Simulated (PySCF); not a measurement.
PySCF input for Ti(Cl)3(OMe) (CH₃Cl₃OTi), SMILES C[O][Ti]([Cl])([Cl])[Cl], multiplicity 1, B3LYP/def2-TZVP. Geometry: PBE0-D3(BJ)/def2-SVP. The multiplicity is an assumed one; other spin states were not compared. Other conformers were not sampled.

```python
import numpy as np
from pyscf import gto, scf, dft, lo
from pyscf.data import radii
from pyscf.prop.polarizability import rks as pol

mol = gto.M(
    atom='''
    Ti   -0.00000000    0.00000000    0.08361517
    Cl    1.79178011    1.03448473    0.77271201
    Cl   -0.00000001   -2.06896945    0.77271201
    Cl   -1.79178011    1.03448474    0.77271198
    O     0.00000001   -0.00000001   -1.62495183
    C     0.00000002   -0.00000001   -3.01486560
    H    -0.89794203    0.51842708   -3.38634587
    H     0.89794210    0.51842707   -3.38634585
    H     0.00000003   -1.03685420   -3.38634585
    ''',
    basis='def2-TZVP',
    charge=0,
    spin=0,
    symmetry=True,
    max_memory=1600,
    verbose=4,
)
mf = dft.RKS(mol, xc='b3lyp').density_fit(auxbasis='def2-universal-jkfit')
mf.grids.level = 3
mf.conv_tol = 1e-10
mf.max_cycle = 100
mf.kernel()
mf.analyze()

# [left out here: the lines that compute and print the populations, bond orders and multipoles]
```

Program output:

```
PySCF version 2.14.0

[INPUT] verbose = 4
[INPUT] num. atoms = 9
[INPUT] num. electrons = 90
[INPUT] charge = 0
[INPUT] spin (= nelec alpha-beta = 2S) = 0
[INPUT] symmetry True subgroup None
[INPUT] Mole.unit = angstrom
[INPUT] Symbol           X                Y                Z      unit          X                Y                Z       unit  Magmom
[INPUT]  1 Ti     0.000000000000   0.000000000000   0.083615170000 AA    0.000000000000   0.000000000000   0.158009771159 Bohr   0.0
[INPUT]  2 Cl     1.791780110000   1.034484730000   0.772712010000 AA    3.385973683343   1.954892819745   1.460214072062 Bohr   0.0
[INPUT]  3 Cl    -0.000000010000  -2.068969450000   0.772712010000 AA   -0.000000018897  -3.909785620592   1.460214072062 Bohr   0.0
[INPUT]  4 Cl    -1.791780110000   1.034484740000   0.772711980000 AA   -3.385973683343   1.954892838642   1.460214015370 Bohr   0.0
[INPUT]  5 O      0.000000010000  -0.000000010000  -1.624951830000 AA    0.000000018897  -0.000000018897  -3.070713924311 Bohr   0.0
[INPUT]  6 C      0.000000020000  -0.000000010000  -3.014865600000 AA    0.000000037795  -0.000000018897  -5.697270286373 Bohr   0.0
[INPUT]  7 H     -0.897942030000   0.518427080000  -3.386345870000 AA   -1.696864512436   0.979685196758  -6.399266257352 Bohr   0.0
[INPUT]  8 H      0.897942100000   0.518427070000  -3.386345850000 AA    1.696864644717   0.979685177861  -6.399266219557 Bohr   0.0
[INPUT]  9 H      0.000000030000  -1.036854200000  -3.386345850000 AA    0.000000056692  -1.959370469105  -6.399266219557 Bohr   0.0

nuclear repulsion = 643.846413296953
point group symmetry = C3v, use subgroup Cs
symmetry origin: [ 2.72960444e-09  3.14954347e-09 -1.46978706e-09]
symmetry axis x: [ 2.26659656e-09  1.00000000e+00 -6.85557304e-09]
symmetry axis y: [-1.00369223e-09  6.85557304e-09  1.00000000e+00]
symmetry axis z: [ 1.00000000e+00 -2.26659655e-09  1.00369225e-09]
num. orbitals of irrep A' = 145
num. orbitals of irrep A" = 91
number of shells = 88
number of NR pGTOs = 397
number of NR cGTOs = 236
basis = def2-TZVP
ecp = {}


[settings echo left out]
init E= -2345.87358697655
HOMO (A") = -0.382709481682529  LUMO (A') = -0.143159441882107  gap/eV = 6.51849
cycle= 1 E= -2345.37131086864  delta_E= 0.502  |g|= 1.11  |ddm|= 2.69
HOMO (A") = -0.277040154322886  LUMO (A') = -0.239424537625415  gap/eV = 1.02357
cycle= 2 E= -2335.01095200529  delta_E= 10.4  |g|= 8.39  |ddm|=  2.9
HOMO (A') = -0.268456742746546  LUMO (A') = -0.105159263660619  gap/eV = 4.44355
cycle= 3 E= -2345.44431128672  delta_E= -10.4  |g|= 1.02  |ddm|= 2.32
HOMO (A") = -0.318176899667003  LUMO (A') = -0.137052533777743  gap/eV = 4.92865
cycle= 4 E= -2345.59736993341  delta_E= -0.153  |g|= 0.322  |ddm|= 0.452
HOMO (A') = -0.321444611693464  LUMO (A') = -0.112903853364838  gap/eV = 5.67468
cycle= 5 E= -2345.61616968883  delta_E= -0.0188  |g|= 0.113  |ddm|= 0.197
HOMO (A") = -0.320012626457981  LUMO (A') = -0.113600777379774  gap/eV = 5.61675
cycle= 6 E= -2345.61844330323  delta_E= -0.00227  |g|= 0.0351  |ddm|= 0.0768
HOMO (A") = -0.322354437636326  LUMO (A') = -0.113706557683094  gap/eV = 5.67760
cycle= 7 E= -2345.61870224772  delta_E= -0.000259  |g|= 0.0072  |ddm|= 0.0225
HOMO (A") = -0.322620489531298  LUMO (A') = -0.11380690846446  gap/eV = 5.68211
cycle= 8 E= -2345.61871356436  delta_E= -1.13e-05  |g|= 0.00109  |ddm|= 0.00436
HOMO (A") = -0.322692701273818  LUMO (A') = -0.11382610959117  gap/eV = 5.68355
cycle= 9 E= -2345.61871384286  delta_E= -2.78e-07  |g|= 0.000214  |ddm|= 0.000777
HOMO (A") = -0.322678747625904  LUMO (A') = -0.113798690859005  gap/eV = 5.68392
cycle= 10 E= -2345.61871385268  delta_E= -9.82e-09  |g|= 0.00012  |ddm|= 0.000221
HOMO (A") = -0.322679352799251  LUMO (A') = -0.113806332995593  gap/eV = 5.68372
cycle= 11 E= -2345.61871385627  delta_E= -3.59e-09  |g|= 1.81e-05  |ddm|= 8.26e-05
HOMO (A") = -0.322679294363071  LUMO (A') = -0.11380339495127  gap/eV = 5.68380
cycle= 12 E= -2345.61871385639  delta_E= -1.18e-10  |g|= 5.22e-06  |ddm|= 1.9e-05
HOMO (A") = -0.322679689378754  LUMO (A') = -0.113803787282152  gap/eV = 5.68380
cycle= 13 E= -2345.61871385638  delta_E= 4.55e-12  |g|= 1.86e-06  |ddm|= 4.3e-06
HOMO (A") = -0.322679577187698  LUMO (A') = -0.113803668047942  gap/eV = 5.68380
Extra cycle  E= -2345.61871385639  delta_E= -9.55e-12  |g|= 3.05e-06  |ddm|= 2.43e-06
converged SCF energy = -2345.61871385639
**** SCF Summaries ****
Total Energy =                       -2345.618713856390059
Nuclear Repulsion Energy =             643.846413296952505
One-electron Energy =                -4511.301167292695027
Two-electron Energy =                 1521.836040139352463
Two-electron Coulomb Energy =         1663.963588090439316
DFT Exchange-Correlation Energy =     -142.127547951086825
HOMO-LUMO gap [eV] =                     5.683802993880358
Wave-function symmetry = A'
occupancy for each irrep:     A'   A"
                              30   15
**** MO energy ****
MO #1 (A' #1), energy= -178.959244279385 occ= 2
[...]
pop of  1 Cl 3py          1.81651
pop of  1 Cl 3pz          1.85013
pop of  1 Cl 4px          0.00069
pop of  1 Cl 4py          0.00063
pop of  1 Cl 4pz          0.00054
pop of  1 Cl 5px          0.00017
pop of  1 Cl 5py          0.00011
pop of  1 Cl 5pz          0.00010
pop of  1 Cl 6px          0.00006
pop of  1 Cl 6py          0.00009
pop of  1 Cl 6pz          0.00009
pop of  1 Cl 3dxy         0.00427
pop of  1 Cl 3dyz         0.00130
pop of  1 Cl 3dz^2        0.00183
pop of  1 Cl 3dxz         0.00309
pop of  1 Cl 3dx2-y2      0.00345
pop of  1 Cl 4dxy         0.00024
pop of  1 Cl 4dyz         0.00010
pop of  1 Cl 4dz^2        0.00011
pop of  1 Cl 4dxz         0.00019
pop of  1 Cl 4dx2-y2      0.00024
pop of  1 Cl 4f-3         0.00015
pop of  1 Cl 4f-2         0.00011
pop of  1 Cl 4f-1         0.00004
pop of  1 Cl 4f+0         0.00007
pop of  1 Cl 4f+1         0.00010
pop of  1 Cl 4f+2         0.00007
pop of  1 Cl 4f+3         0.00015
pop of  2 Cl 1s           1.99999
pop of  2 Cl 2s           1.99969
pop of  2 Cl 3s           1.91061
pop of  2 Cl 4s           0.00139
pop of  2 Cl 5s           0.00018
pop of  2 Cl 2px          1.99991
pop of  2 Cl 2py          1.99991
pop of  2 Cl 2pz          1.99991
pop of  2 Cl 3px          1.84848
pop of  2 Cl 3py          1.72057
pop of  2 Cl 3pz          1.85013
pop of  2 Cl 4px          0.00060
pop of  2 Cl 4py          0.00072
pop of  2 Cl 4pz          0.00054
pop of  2 Cl 5px          0.00008
pop of  2 Cl 5py          0.00020
pop of  2 Cl 5pz          0.00010
pop of  2 Cl 6px          0.00010
pop of  2 Cl 6py          0.00005
pop of  2 Cl 6pz          0.00009
pop of  2 Cl 3dxy         0.00305
pop of  2 Cl 3dyz         0.00398
pop of  2 Cl 3dz^2        0.00183
pop of  2 Cl 3dxz         0.00040
pop of  2 Cl 3dx2-y2      0.00467
pop of  2 Cl 4dxy         0.00023
pop of  2 Cl 4dyz         0.00023
pop of  2 Cl 4dz^2        0.00011
pop of  2 Cl 4dxz         0.00006
pop of  2 Cl 4dx2-y2      0.00024
pop of  2 Cl 4f-3         0.00015
pop of  2 Cl 4f-2         0.00004
pop of  2 Cl 4f-1         0.00014
pop of  2 Cl 4f+0         0.00007
pop of  2 Cl 4f+1         0.00000
pop of  2 Cl 4f+2         0.00014
pop of  2 Cl 4f+3         0.00015
pop of  3 Cl 1s           1.99999
pop of  3 Cl 2s           1.99969
pop of  3 Cl 3s           1.91061
pop of  3 Cl 4s           0.00139
pop of  3 Cl 5s           0.00018
pop of  3 Cl 2px          1.99991
pop of  3 Cl 2py          1.99991
pop of  3 Cl 2pz          1.99991
pop of  3 Cl 3px          1.75254
pop of  3 Cl 3py          1.81651
pop of  3 Cl 3pz          1.85013
pop of  3 Cl 4px          0.00069
pop of  3 Cl 4py          0.00063
pop of  3 Cl 4pz          0.00054
pop of  3 Cl 5px          0.00017
pop of  3 Cl 5py          0.00011
pop of  3 Cl 5pz          0.00010
pop of  3 Cl 6px          0.00006
pop of  3 Cl 6py          0.00009
pop of  3 Cl 6pz          0.00009
pop of  3 Cl 3dxy         0.00427
pop of  3 Cl 3dyz         0.00130
pop of  3 Cl 3dz^2        0.00183
pop of  3 Cl 3dxz         0.00309
pop of  3 Cl 3dx2-y2      0.00345
pop of  3 Cl 4dxy         0.00024
pop of  3 Cl 4dyz         0.00010
pop of  3 Cl 4dz^2        0.00011
pop of  3 Cl 4dxz         0.00019
pop of  3 Cl 4dx2-y2      0.00024
pop of  3 Cl 4f-3         0.00015
pop of  3 Cl 4f-2         0.00011
pop of  3 Cl 4f-1         0.00004
pop of  3 Cl 4f+0         0.00007
pop of  3 Cl 4f+1         0.00010
pop of  3 Cl 4f+2         0.00007
pop of  3 Cl 4f+3         0.00015
pop of  4 O 1s            1.99994
pop of  4 O 2s            1.62593
pop of  4 O 3s            0.00365
pop of  4 O 4s            0.00035
pop of  4 O 5s            0.00003
pop of  4 O 2px           1.72249
pop of  4 O 2py           1.72248
pop of  4 O 2pz           1.34912
pop of  4 O 3px           0.00443
pop of  4 O 3py           0.00443
pop of  4 O 3pz           0.00290
pop of  4 O 4px           0.00025
pop of  4 O 4py           0.00025
pop of  4 O 4pz           0.00019
pop of  4 O 3dxy          0.00002
pop of  4 O 3dyz          0.00023
pop of  4 O 3dz^2         0.00249
pop of  4 O 3dxz          0.00023
pop of  4 O 3dx2-y2       0.00002
pop of  4 O 4dxy          0.00001
pop of  4 O 4dyz          0.00005
pop of  4 O 4dz^2         0.00012
pop of  4 O 4dxz          0.00005
pop of  4 O 4dx2-y2       0.00001
pop of  4 O 4f-3          0.00000
pop of  4 O 4f-2          0.00000
pop of  4 O 4f-1          0.00028
pop of  4 O 4f+0          0.00065
pop of  4 O 4f+1          0.00028
pop of  4 O 4f+2          0.00000
pop of  4 O 4f+3          0.00000
pop of  5 C 1s            1.99989
pop of  5 C 2s            1.01278
pop of  5 C 3s            0.00391
pop of  5 C 4s            0.00119
pop of  5 C 5s            0.00010
pop of  5 C 2px           1.14850
pop of  5 C 2py           1.14850
pop of  5 C 2pz           0.75244
pop of  5 C 3px           0.00389
pop of  5 C 3py           0.00389
pop of  5 C 3pz           0.00829
pop of  5 C 4px           0.00020
pop of  5 C 4py           0.00020
pop of  5 C 4pz           0.00065
pop of  5 C 3dxy          0.00134
pop of  5 C 3dyz          0.00216
pop of  5 C 3dz^2         0.00278
pop of  5 C 3dxz          0.00216
pop of  5 C 3dx2-y2       0.00134
pop of  5 C 4dxy          0.00014
pop of  5 C 4dyz          0.00004
pop of  5 C 4dz^2         0.00010
pop of  5 C 4dxz          0.00004
pop of  5 C 4dx2-y2       0.00014
pop of  5 C 4f-3          0.00114
pop of  5 C 4f-2          0.00005
pop of  5 C 4f-1          0.00001
pop of  5 C 4f+0          0.00126
pop of  5 C 4f+1          0.00001
pop of  5 C 4f+2          0.00005
pop of  5 C 4f+3          0.00000
pop of  6 H 1s            0.86260
pop of  6 H 2s            0.00523
pop of  6 H 3s            0.00293
pop of  6 H 2px           0.00062
pop of  6 H 2py           0.00024
pop of  6 H 2pz           0.00021
pop of  7 H 1s            0.86260
pop of  7 H 2s            0.00523
pop of  7 H 3s            0.00293
pop of  7 H 2px           0.00062
pop of  7 H 2py           0.00024
pop of  7 H 2pz           0.00021
pop of  8 H 1s            0.86259
pop of  8 H 2s            0.00523
pop of  8 H 3s            0.00293
pop of  8 H 2px           0.00005
pop of  8 H 2py           0.00081
pop of  8 H 2pz           0.00021
 [note: PySCF takes these on meta-Lowdin orbitals]
 ** Mulliken atomic charges  **
charge of    0Ti =      1.19974
charge of    1Cl =     -0.34872
charge of    2Cl =     -0.34872
charge of    3Cl =     -0.34872
charge of    4O =     -0.44087
charge of    5C =     -0.09720
charge of    6H =      0.12817
charge of    7H =      0.12817
charge of    8H =      0.12817
Dipole moment(X, Y, Z, Debye):  0.00000, -0.00006, -3.69634
Mulliken charges [ 1.2459 -0.3272 -0.3272 -0.3272 -0.5121 -0.1558  0.1345  0.1345  0.1345] spin [0. 0. 0. 0. 0. 0. 0. 0. 0.]
lowdin charges [-0.5332  0.1551  0.1551  0.1551  0.0324 -0.3318  0.1225  0.1225  0.1225] spin [0. 0. 0. 0. 0. 0. 0. 0. 0.]
meta_lowdin charges [ 1.1997 -0.3487 -0.3487 -0.3487 -0.4409 -0.0972  0.1282  0.1282  0.1282] spin [0. 0. 0. 0. 0. 0. 0. 0. 0.]
IAO charges [ 1.223  -0.3551 -0.3551 -0.3551 -0.4426 -0.1857  0.1568  0.1568  0.1568] spin [0. 0. 0. 0. 0. 0. 0. 0. 0.]
bond order Ti1-Cl2: Mayer 1.097, Wiberg (Lowdin) 1.837
bond order Ti1-Cl3: Mayer 1.097, Wiberg (Lowdin) 1.837
bond order Ti1-Cl4: Mayer 1.097, Wiberg (Lowdin) 1.837
bond order Ti1-O5: Mayer 1.158, Wiberg (Lowdin) 1.720
bond order Ti1-C6: Mayer 0.056, Wiberg (Lowdin) 0.198
bond order O5-C6: Mayer 0.918, Wiberg (Lowdin) 1.541
bond order C6-H7: Mayer 0.960, Wiberg (Lowdin) 0.923
bond order C6-H8: Mayer 0.960, Wiberg (Lowdin) 0.923
bond order C6-H9: Mayer 0.960, Wiberg (Lowdin) 0.923
dipole / D [ 0.0000e+00 -1.0000e-04 -3.6963e+00] traceless quadrupole (Buckingham) / D A [[-6.11470e+00  0.00000e+00 -0.00000e+00]
 [ 0.00000e+00 -6.11460e+00  1.00000e-04]
 [-0.00000e+00  1.00000e-04  1.22293e+01]]
ESP charges [ 0.3375 -0.1433 -0.1428 -0.1433 -0.039  -0.3012  0.1439  0.1439  0.1441]
Isotropic polarizability 92.4484872591
Polarizability anisotropy 4.94382579605
```

The run converged.
